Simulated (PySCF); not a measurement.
Computed data sheet: `[O+]#[C-]->[Cr](<-[C-]#[O+])(<-[C-]#[O+])(<-[C-]#[O+])(<-[C-]#[O+])<-[C-]#[O+]` (Cr(CO)6)

Species: Cr(CO)6, C6CrO6 (singlet state).
Structure used (PBE0-D3(BJ)/def2-SVP), in Å, numbered top down from 1:
```
atom  x, y, z in Å
Cr1    0.000   -0.001    0.001
C2    -0.008   -0.003    1.888
O3    -0.014   -0.003    3.030
C4     0.008    0.003   -1.887
O5     0.013    0.007   -3.029
C6     1.888    0.009    0.007
O7     3.029    0.016    0.010
C8    -1.888   -0.010   -0.008
O9    -3.029   -0.014   -0.015
C10   -0.008    1.887    0.005
O11   -0.013    3.028    0.007
C12    0.008   -1.889   -0.004
O13    0.013   -3.030   -0.006
```

**PBE0-D3(BJ)/def2-SVP geometry optimisation, gas phase (PySCF)**

```yaml
Point_group: Oh
Rotational_constants_A_B_C: 0.667, 0.667, 0.666 GHz
```

PBE0/pcSseg-1 (pcSseg-2 on Cr) ground state and GIAO shieldings, non-relativistic (PySCF):

```yaml
Dipole_moment: 0.00 D
HOMO_energy: -7.55 eV
LUMO_energy: -1.46 eV
HOMO–LUMO_gap: 6.09 eV
Lowest_Hirshfeld_atomic_charge: -0.10 e on O3/O5/O7/O9/O11/O13
Highest_Hirshfeld_atomic_charge: +0.11 e on C2/C4/C6/C8/C10/C12
13C_chemical_shifts_computed_TMS_as_zero_by_class: 226.2 (C2/C4/C6/C8/C10/C12) ppm
Mayer_bond_orders_between_heavy_atoms: Cr1–C2 1.00, Cr1–C4 1.00, Cr1–C6 1.00, Cr1–C8 1.00, Cr1–C10 1.00, Cr1–C12 1.00, C2–O3 2.27, C4–O5 2.27, C6–O7 2.27, C8–O9 2.27, C10–O11 2.27, C12–O13 2.27
```

Monoisotopic mass from the formula: 219.9100 u.

The rotational constants are those of a spherical top; the small spread among constants that symmetry makes equal is optimisation noise. Point group Oh forbids a permanent dipole, so the rigid molecule has no electric-dipole pure rotational spectrum. With B = h/(8π²I), that is 505.379 GHz u Å² over I, the principal moments of inertia are 757.9, 758.1 and 758.6 u Å² (most abundant isotopes).
The closed-shell solution of the metal species wasn't tested for stability.

Time and hardware: of two timed runs behind this (inputs of 13 atoms), the shorter took 91 s of wall time and the longer 2.8 min, on one thread (processor not recorded). For example: PBE0-D3(BJ)/def2-SVP geometry optimisation, 2.8 min.
